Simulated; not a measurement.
Reactions of F$_{2}$H$_{5}$NO$_{2}$Si$_{2}$, SMILES `O[SiH2]N[Si](O)(F)F`.

Computed with an electronic-structure code on PBE0-D4/def2-TZVP structures; ΔE is electronic, products minus reactants. CCSD(T)/CBS adds triple-zeta CCSD(T) − MP2 to the extrapolated MP2 energy (def2 sets, frozen cores). This one scheme is used for every species. DFT in def2-TZVPP. B3LYP here is the variant with VWN-RPA as its local correlation; programs differ in this. For Se outer-core shells are correlated without core-valence functions, which leaves a few kJ/mol of doubt a bond. Scalar relativity is left out up to krypton. Each species was taken in one conformer, which may not be the lowest.

```csv
reaction,B2PLYP (kcal/mol),MP2/CBS(def2) (kcal/mol),HF/CBS(def2) (kcal/mol),B3LYP-D4 (kcal/mol)
`O[SiH2]N[Si](O)(F)F` + `NBO` → `OBN[SiH2]O` + `N[Si](O)(F)F`,4.6,4.6,4.2,5.6
`O[SiH2]N[Si](O)(F)F` + `O[SiH2]S` → `O[SiH2]O[SiH2]S` + `N[Si](O)(F)F`,-13.6,-13.5,-15.9,-13.4
`O[SiH2]N[Si](O)(F)F` + `CO[SiH2]N` → `CO[Si](O)(F)F` + `N[SiH2]N[SiH2]O`,0.9,0.8,-0.5,1.7
`O[SiH2]N[Si](O)(F)F` + `[BH2][AlH2]` → `B[Si](O)(F)F` + `O[SiH2][NH][AlH2]`,-8.2,-8.2,-5.9,-6.9
`O[SiH2]N[Si](O)(F)F` + `C=C=CO` → `C=C=C(O)[SiH2]O` + `N[Si](O)(F)F`,15.1,14.9,17.0,15.7
`O[SiH2]N[Si](O)(F)F` + `C[SiH](O)F` → `C[SiH](F)O[SiH2]O` + `N[Si](O)(F)F`,-14.1,-13.6,-17.3,-13.6
`O[SiH2]N[Si](O)(F)F` + `[SiH3][SeH]` → `O[SiH2][Se][SiH3]` + `N[Si](O)(F)F`,0.6,-1.7,2.5,1.0
`O[SiH2]N[Si](O)(F)F` + BH₃ → `B[SiH2]O` + `N[Si](O)(F)F`,23.4,25.8,25.5,23.9
`O[SiH2]N[Si](O)(F)F` + `O[Si@H](F)N[Si@H](O)Cl` → `O[SiH](F)N[Si](O)(F)F` + `O[SiH2]N[SiH](O)Cl`,2.0,1.8,1.3,2.3
`O[SiH2]N[Si](O)(F)F` + `OC1=CB1` → `O[Si](O)(F)F` + `O[SiH2]NC1=CB1`,-16.1,-17.2,-16.9,-14.9
```

(1) Give the CCSD(T)/CBS values in the same order. (Estimate.)

Largest T1 diagnostic: 0.013, for `C=C=CO`.

## Answers

(1) Computed: 4.5, -13.4, 0.7, -6.9, 15.3, -13.7, -0.3, 23.7, 1.8, -15.8 kcal/mol.

Wall-clock times of runs on species here (4 to 13 atoms): PBE0-D4/def2-TZVPP single point (26 runs), 0.45 to 6.5 s each on 2 to 4 threads, plus one NVIDIA H100 GPU for 5 of the runs; PBE0-D4/def2-TZVP vibrational analysis (16 runs), 3.5 s to 5.7 min each on 2 to 4 threads. They ran on various AMD EPYC, Arm Neoverse and Intel Xeon processors (where recorded). Some hosts and some GPUs were shared, so the times are rough. The program was a development build.
